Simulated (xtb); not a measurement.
OSe, triplet, from a rough starting geometry.

The xtb input:
```
$ xtb mol.xyz --gfn 2 --uhf 2 --opt vtight --json

# file mol.xyz
2

O      0.02232150    -0.05767077    -0.80935231
Se    -0.02270015     0.03446541     0.76412278
```

Task: Estimate the dipole moment that GFN2-xTB (xtb) returns for this input.

Result: 2.50 D

Task: Predict the total energy at the end of the optimisation from GFN2-xTB.

Result: -7.1712 Eh
